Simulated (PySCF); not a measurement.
Spectrum to structure. The calculation used TDDFT B3LYP/def2-SVPD, vertical, gas phase, core orbitals frozen in the response in PySCF. Geometries: GFN2-xTB, one conformer each.

```tsv
state	E (eV)	f
S1	5.10	0.082
S2	5.41	0.0002
S3	5.53	0.0016
S4	5.74	0.343
S5	5.82	0.0067
S6	5.86	0.0050
S7	6.04	0.065
S8	6.05	0.087
```

Question: Which candidate is it?
A. `O=P1(C(F)(F)F)CCC1`
B. `C#C[Si]1(C)CCC1`
C. `C=C(F)[Si]1(C)[SiH2]O[SiH2]1`

Answer: C. Its S1, at 5.10 eV, is the lowest among the candidates; the nearest of the others has S1 at 5.91 eV. S1 is HOMO→LUMO (97%). Löwdin shares by element: HOMO silicon 50%, carbon 16% or more (atoms not listed hold the other 34%); LUMO silicon 65%, oxygen 8% (atoms not listed hold the other 27%). At the same level the other candidates give, for their lowest levels:
- `O=P1(C(F)(F)F)CCC1`: 7.04 eV (f 0.004); 7.10 eV (f 0.006); 7.33 eV (f 0.002); 7.44 eV (f 0.006); 7.46 eV (f 0.030); T1 6.73 eV; HOMO -8.18, LUMO 0.02 eV
- `C#C[Si]1(C)CCC1`: 5.91 eV (f 0.001); 6.08 eV (f 0.045); 6.13 eV (f 0.003); 6.73 eV (f 0.003); 6.76 eV (f 0.164); T1 5.00 eV; HOMO -7.32, LUMO -0.25 eV

The values belong to the conformer `[CH2:1]=[C:2]([F:3])[Si:4]1([CH3:5])[SiH2:6][O:7][SiH2:8]1`: C1–C2–Si4–C5 0°.
Triplets come from the Tamm–Dancoff approximation.

Cost: 3 timed runs behind this (TDDFT B3LYP/def2-SVPD; inputs of 15 to 17 atoms) took 1.8 to 2.1 min of wall time each, on one thread of Arm Neoverse N1 or Intel Xeon at 2.5 GHz (where recorded). Some hosts were shared with other jobs, which can slow a run.
